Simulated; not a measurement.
Reactions of `CCOBO`.

Program: an electronic-structure code. Geometries: PBE0-D4/def2-TZVP. ΔE: electronic, gas phase. CBS: MP2 limit from def2 TZ/QZ plus the TZ coupled-cluster correction, frozen cores. This one scheme is used for every species. Functionals use def2-TZVPP. For Br, Ga outer-core shells are correlated without core-valence functions, which leaves a few kJ/mol of doubt a bond. Scalar relativity is left out up to krypton. Each species was taken in one conformer, which may not be the lowest.

```csv
reaction,r2SCAN-D4 (kJ/mol)
`CCOBO` + `[SiH3][GaH2]` → `O[BH][GaH2]` + `CCO[SiH3]`,103
`CCOBO` + `OCO` → `OBOCO` + `CCO`,13
`CCOBO` + `BO` → `BOCC` + `OBO`,-5
`CCOBO` + `FCSS` → `CSSCF` + `COBO`,6
`CCOBO` + H₂ → `COBO` + CH₄,-55
`CCOBO` + H₂ → `BO` + `CCO`,131
`CCOBO` + `[F][Al]([F])[Br]` → `CCOBF` + `[OH][Al]([F])[Br]`,25
`CCOBO` + `CO[SiH3]` → `CO[SiH2]BO` + `CCO`,160
`CCOBO` + `CC[SiH](C)F` → `CBOCC` + `C[SiH](F)CO`,188
`CCOBO` + `[NH2][AlH2]` → `OB[NH][AlH2]` + `CCO`,41
```

Give the CCSD(T)/CBS values in the same order. (Best estimate.)

The calculation gave: 94, 14, -5, 8, -54, 124, 28, 159, 191, 39 kJ/mol.

Largest T1 diagnostic: 0.014, for `O[BH][GaH2]`.

Wall times of runs on species here (2 to 14 atoms): PBE0-D4/def2-TZVPP single point (25 runs), 0.05 to 7.5 s each; PBE0-D4/def2-TZVP vibrational analysis (18 runs), 0.15 s to 5 min each. They ran on 2 to 4 threads of various AMD EPYC, Arm Neoverse and Intel Xeon processors (where recorded). Some hosts were shared, so the times are rough. The program was a development build.
